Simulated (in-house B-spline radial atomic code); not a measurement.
## The radon ion Rn³¹⁺: [Kr] (4d3/2)3 (4d5/2)6 4f10 (with a hole in an inner shell)

Computed with a B-spline radial code for spherical atoms: Dirac-Hartree-Fock, average of the jj configuration, Fermi nucleus of rms radius 5.6915 fm.

Z_r = [3n² - l(l+1)]/(2<r>); Z_e = n√(-2ε); the last column is Slater's effective charge. Values are occupation-weighted means over j. An effective charge above Z reflects the relativistic contraction of the inner shells.

| shell | electrons | ε (eV) | <r> (bohr) | Z_r | Z_e | Slater |
| --- | --- | --- | --- | --- | --- | --- |
| 1s | 2 | -100130 | 0.01504 | 99.72 | 85.79 | 85.70 |
| 2s | 2 | -19236 | 0.06248 | 96.03 | 75.20 | 81.85 |
| 2p | 6 | -16680 | 0.05733 | 87.21 | 70.03 | 81.85 |
| 3s | 2 | -5552.5 | 0.1619 | 83.38 | 60.60 | 74.75 |
| 3p | 6 | -4806.9 | 0.164 | 76.24 | 56.39 | 74.75 |
| 3d | 10 | -3999.9 | 0.15 | 69.98 | 51.44 | 64.85 |
| 4s | 2 | -2071.3 | 0.3481 | 68.94 | 49.35 | 58.25 |
| 4p | 6 | -1811.3 | 0.3662 | 62.80 | 46.15 | 58.25 |
| 4d | 9 | -1499.7 | 0.377 | 55.70 | 42.00 | 47.20 |
| 4f | 10 | -1189 | 0.3636 | 49.50 | 37.39 | 37.85 |

The least bound orbital is 4f7/2 at -1187 eV, while the most diffuse is 4d5/2 (<r> = 0.38 bohr against 0.3654 bohr): energy order and size order differ.

For the 1s electron the small component carries 10.9 % of the norm, the zero-frequency Breit interaction raises the level by 403.4 eV, self-energy by 267.8 eV, and vacuum polarisation lowers it by 60.72 eV.

Timing: the calculation behind this took 1.2 s of wall time on one thread (processor not recorded).
